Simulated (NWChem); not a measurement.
|  | SMILES | formula | geometry optimised at |
|---|---|---|---|
| A | CO[SeH] | CH4OSe | PBE0/def2-SVP |
| B | CO[Se]Cl | CH3ClOSe | PBE0/def2-SVP |
| C | [Cl][Al]([Cl])[CH3] | CH3AlCl2 | PBE0/def2-SVP |
| D | CO[Se]I | CH3IOSe | PBE0/def2-SVP |

Q: Rank by static isotropic polarisability, lowest first, as NWChem gives it at PBE0/def2-SVPD; def2 core potentials past Kr. Flexible species stand in one conformer each, which need not be the lowest.

A: A (47.9 bohr³), B (61.1 bohr³), C (64.1 bohr³), D (84.3 bohr³)
